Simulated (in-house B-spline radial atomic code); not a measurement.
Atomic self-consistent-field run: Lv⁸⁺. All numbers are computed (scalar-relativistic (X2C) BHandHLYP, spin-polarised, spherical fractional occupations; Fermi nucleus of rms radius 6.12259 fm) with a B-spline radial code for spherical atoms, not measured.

Command:
```bash
python run_scf.py task.json out
```
Settings (nuclear radius in fm, mass in u):
```
Z                116
configuration    [Rn] 5f14 6d6 7s2
hamiltonian      x2c
method           bhandhlyp
spin_polarised   True
nucleus          fermi
rms_radius       6.12259
atomic_mass      293.20458
speed_of_light   137.035999084
```

Output (hartree, bohr):
```
 radial grid: 68 intervals, B-splines of order 8, outer radius 28.1609 bohr

 iter        energy (Eh)    residual
    1      -51749.095942    3.75e+00
    2      -51770.594953    4.97e-01
    3      -51774.527316    1.56e-01
    4      -51774.774233    6.75e-02
    5      -51774.802829    1.44e-02
    6      -51774.805409    2.94e-03
    7      -51774.805547    7.85e-04
    8      -51774.805559    2.66e-05
    9      -51774.805559    2.28e-06
   10      -51774.805559    1.03e-07

 total energy                    -51774.80556
 kinetic                           77109.6240
 electron-nucleus                -145991.6241
 Hartree                           17873.7722
 exact exchange                     -376.1363
 exchange-correlation               -390.4413

 orbital      occ     eigenvalue          <r>       <r^2>       <1/r>       r_max
 1s up      1.000     -7766.2944   0.00805784  0.00010069     262.755    0.003595
 1s down    1.000     -7766.2946   0.00805784  0.00010069     262.755    0.003595
 2s up      1.000     -1616.0949    0.0370875  0.00171051      66.656     0.03156
 2s down    1.000     -1616.0797    0.0370874  0.00171049     66.6565     0.03156
 2p up      3.000     -1206.2791    0.0383122  0.00183118     34.7767     0.02895
 2p down    3.000     -1206.2620     0.038312  0.00183116      34.777     0.02895
 3s up      1.000      -442.4670    0.0998736     0.01161      21.865     0.09319
 3s down    1.000      -442.4606    0.0998733   0.0116099     21.8648     0.09319
 3p up      3.000      -333.1569     0.109688   0.0141186     13.6752      0.1017
 3p down    3.000      -333.1501     0.109686   0.0141182     13.6753      0.1017
 3d up      5.000      -262.3919     0.103527   0.0125287     11.5771     0.08549
 3d down    5.000      -262.3780      0.10353   0.0125293     11.5768     0.08549
 4s up      1.000      -133.0242     0.214734   0.0523219     8.87205      0.2074
 4s down    1.000      -133.0078     0.214742   0.0523253     8.87128      0.2074
 4p up      3.000       -97.3993     0.241588   0.0665286     6.17826      0.2327
 4p down    3.000       -97.3855     0.241589   0.0665275     6.17788      0.2327
 4d up      5.000       -70.7909     0.252649   0.0734528     5.29933      0.2382
 4d down    5.000       -70.7711     0.252668   0.0734614      5.2987      0.2382
 5s up      1.000       -39.4344     0.423438    0.200772     3.96069      0.4121
 5s down    1.000       -39.3965      0.42351    0.200854     3.96052      0.4121
 5p up      3.000       -27.3714     0.488664     0.26812     2.92942      0.4716
 5p down    3.000       -27.3356     0.488866    0.268321     2.92761      0.4717
 4f up      7.000       -48.2843     0.239273   0.0658424     4.88082      0.1999
 4f down    7.000       -48.2725     0.239259   0.0658335     4.88103         0.2
 5d up      5.000       -17.5573     0.553215    0.346337     2.44552      0.5219
 5d down    5.000       -17.5190      0.55337    0.346401     2.44362      0.5223
 6s up      1.000       -11.4298     0.843982    0.792306     1.76177      0.8048
 6s down    1.000       -11.3135     0.837919     0.78103     1.78114      0.8016
 6p up      3.000        -7.8502      1.02237     1.16286     1.31272      0.9614
 6p down    3.000        -7.6324      1.01556     1.14864     1.32695      0.9559
 5f up      7.000        -8.9858       0.6387    0.470244     2.02165      0.5666
 5f down    7.000        -8.9486     0.635738    0.465242     2.02902      0.5663
 6d up      5.000        -4.8823      1.27432     1.81331     1.01703       1.172
 6d down    1.000        -4.4752      1.29302     1.87114     1.00234       1.178
 7s up      1.000        -4.2523      1.66923     3.08361    0.826928       1.605
 7s down    1.000        -4.1441      1.69482     3.17216    0.804057       1.617
```


Caution: exact exchange at fractional occupations of open shells leaves self-interaction of up to several eV.

One-electron X2C: radii and densities carry no picture-change correction, so inner-shell <1/r> comes out high (for 1s by about 2 % at Z = 33, 5 % at 54, 10 % at 75, 30 % at 118) and <r> low.

The run behind this took 0.28 s (wall time) on one thread (processor not recorded).
